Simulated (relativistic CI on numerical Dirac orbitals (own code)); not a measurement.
Radial Dirac CI calculation of Lv74+.

Command:

```sh
python run_levels.py task.json out
```

Input:

```
atom Lv  Z=116  charge=74  electrons=42
nucleus A=293  rms_radius_fm=6.1226
hamiltonian dirac-coulomb  breit=on  qed=on  c_scale=1
orbitals kli  potential=per-configuration
slater_scale 1
correlation none
mixing on
grid step=0.0125 r_max=2
scf mixing=0.4 start=green max_iterations=150 tolerance=2e-08 node_fill=0.05
configurations
  [Kr] 4d6
end
```

Output:

```
SCF 1: [Kr] 4d6
 iter      energy (Ha)   residual   last orbital (Ha)
    1    -46786.430644   1.01e+01   -314.83294
    2    -47088.559255   5.76e+00   -267.51483
    3    -47229.782105   2.36e-01   -213.37682
    4    -47230.065708   1.25e-01   -214.03142
    5    -47230.143215   1.47e-03   -212.93952
    6    -47230.143082   1.53e-04   -212.94955
    7    -47230.143062   9.95e-06   -212.94965
    8    -47230.143063   2.67e-07   -212.94956
    9    -47230.143063   1.65e-07   -212.94956
   10    -47230.143063   1.22e-09   -212.94956
orbital energies (Ha): 3p3/2 -467.4564  3d3/2 -440.0498  3d5/2 -419.9826  4s -282.0608  4p1/2 -273.7447  4p3/2 -232.5672  4d3/2 -219.9273  4d5/2 -212.9496
configuration averages (Ha): Dirac-Coulomb, Breit, QED
  4d6                         -47230.143063   88.269485   64.424982
levels: no., configuration, term, J, E (cm-1), weight
   1 4d6                    3F   4                0.0  0.43
   2 4d6                    3P   2            51856.9  0.34
   3 4d6                    3P   0           181139.8  0.60
   4 4d6                    5D   3          1445754.8  0.51
   5 4d6                    5D   4          1446099.4  0.47
   6 4d6                    5D   1          1477561.0  0.38
   7 4d6                    3G   5          1497520.3  0.63
   8 4d6                    3H   6          1499080.2  0.62
   9 4d6                    3F   2          1544126.2  0.46
  10 4d6                    3D   3          1554565.6  0.35
  11 4d6                    3P   0          1602117.5  0.50
  12 4d6                    3P   1          1644854.2  0.77
  13 4d6                    1G   4          1645275.9  0.52
  14 4d6                    3F   3          1651203.3  0.59
lowest total energy -47088.568474 Ha
end: converged
```
